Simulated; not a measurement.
The numbers below are computed, except where a source is named.
The radon ion Rn3+, configuration [Hg] 6p3. Code: a radial shooting solver on a logarithmic mesh with Libxc functionals. Model: Dirac Kohn-Sham, PBE, spin-unpolarised, spherical densities, point nucleus; open shells are shared between the two j in proportion to 2j + 1; speed of light set to 205.554 atomic units (1.5 times the physical value, a model run).

Unscreened Slater integrals over Kohn-Sham orbitals (eV). Large and small components are both included. Empty in this configuration: 7s1/2.

| integral | value |
|---|---|
| F0(6p3/2,6p3/2) | 11.025 |
| F2(6p3/2,6p3/2) | 6.0854 |
| F0(6p3/2,6p1/2) | 11.233 |
| G2(6p3/2,6p1/2) | 6.1617 |
| F0(6p3/2,6s1/2) | 11.825 |
| G1(6p3/2,6s1/2) | 7.7971 |
| F0(6p3/2,5d5/2) | 13.448 |
| F2(6p3/2,5d5/2) | 4.3599 |
| G1(6p3/2,5d5/2) | 1.3422 |
| G3(6p3/2,5d5/2) | 1.2664 |
| F0(6p3/2,7s1/2) | 7.3053 |
| G1(6p3/2,7s1/2) | 0.80305 |
| F0(6p1/2,6p1/2) | 11.459 |
| F0(6p1/2,6s1/2) | 12.105 |
| G1(6p1/2,6s1/2) | 8.2777 |
| F0(6p1/2,5d5/2) | 13.907 |
| G3(6p1/2,5d5/2) | 1.4567 |
| F0(6p1/2,7s1/2) | 7.3554 |
| G1(6p1/2,7s1/2) | 0.72147 |
| F0(6s1/2,6s1/2) | 12.922 |
| F0(6s1/2,5d5/2) | 15.370 |
| G2(6s1/2,5d5/2) | 2.3565 |
| F0(6s1/2,7s1/2) | 7.5001 |
| G0(6s1/2,7s1/2) | 0.43686 |
| F0(5d5/2,5d5/2) | 22.948 |
| F2(5d5/2,5d5/2) | 12.155 |
| F4(5d5/2,5d5/2) | 8.2197 |
| F0(5d5/2,7s1/2) | 7.9900 |
| G2(5d5/2,7s1/2) | 0.38473 |
| F0(7s1/2,7s1/2) | 6.1329 |

Cost: the run behind this needed 0.26 s (wall time) on one thread (processor not recorded).
